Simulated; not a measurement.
All-electron atom: Ba4+ in [Kr] 4d9 5s2 5p4 6p1 (not the ground configuration).

Calculated with a radial shooting solver on a logarithmic mesh with Libxc functionals: scalar-relativistic Kohn-Sham, r2SCAN, spin-polarised, spherical densities, finite nucleus; open shells are filled with parallel spins first (spin-orbit coupling, left out, can overturn this in heavy ions); meta-GGA in the generalised Kohn-Sham scheme; Fermi nuclear charge, rms radius 4.8378 fm.

Energy parts (eV):
| part | energy |
|---|---|
| total | -221186.67 |
| kinetic | 233511.66 |
| electron-nucleus | -532341.80 |
| Hartree | 82973.85 |
| exchange-correlation | -5330.37 |

Orbitals (lengths in bohr, moments of r in powers of bohr; <r^-3> diverges for s and p1/2; r(90%) holds 90 % of the orbital's charge):
\begin{tabular}{lrrrr}
orbital & occ. & eigenvalue (eV) & <r^-3> & r(90%) \\ \hline
1s up & 1 & -37380.22 & - & 0.0461 \\
1s down & 1 & -37379.96 & - & 0.0461 \\
2s up & 1 & -5977.590 & - & 0.170 \\
2s down & 1 & -5976.896 & - & 0.170 \\
2p up & 3 & -5363.279 & 7027 & 0.157 \\
2p down & 3 & -5362.622 & 7028 & 0.157 \\
3s up & 1 & -1315.067 & - & 0.428 \\
3s down & 1 & -1314.813 & - & 0.427 \\
3p up & 3 & -1116.986 & 1389 & 0.434 \\
3p down & 3 & -1116.611 & 1389 & 0.434 \\
3d up & 5 & -829.8364 & 190.1 & 0.417 \\
3d down & 5 & -829.1899 & 190.1 & 0.417 \\
4s up & 1 & -305.7007 & - & 0.961 \\
4s down & 1 & -303.6558 & - & 0.962 \\
4p up & 3 & -240.8980 & 292.9 & 1.03 \\
4p down & 3 & -238.8864 & 292.2 & 1.03 \\
4d up & 5 & -146.2772 & 33.09 & 1.18 \\
4d down & 4 & -144.2245 & 33.11 & 1.17 \\
5s up & 1 & -80.3752 & - & 2.16 \\
5s down & 1 & -77.1961 & - & 2.18 \\
5p up & 3 & -62.4546 & 52.66 & 2.42 \\
5p down & 1 & -59.4485 & 51.68 & 2.44 \\
5d up & 0 & -37.8930 & 4.862 & 3.14 \\
5d down & 0 & -34.9447 & 4.845 & 3.12 \\
6s up & 0 & -30.8881 & - & 4.50 \\
6s down & 0 & -27.2748 & - & 4.59 \\
6p up & 1 & -25.7196 & 12.11 & 4.98 \\
\end{tabular}

The highest occupied level is 6p up at -25.720 eV. The configuration is held as typed, so some empty levels lie below it. The spin density at the nucleus is 1.851 e/bohr^3 (1s -1.252, 2s -1.517, 3s 1.822, 4s 2.019, 5s 0.779). Summed over all electrons, <r^2> = 44.98 bohr^2, which gives a Langevin (diamagnetic) susceptibility term of -35.6 x 10^-6 cm^3/mol. The electron density at the nucleus is 3.342e+05 e/bohr^3 (large components only). The density falls to 0.001 e/bohr^3 at r = 4.48 bohr. Spin moment in Bohr magnetons: 4.

The calculation behind this took 0.24 s of wall time on one thread (processor not recorded).
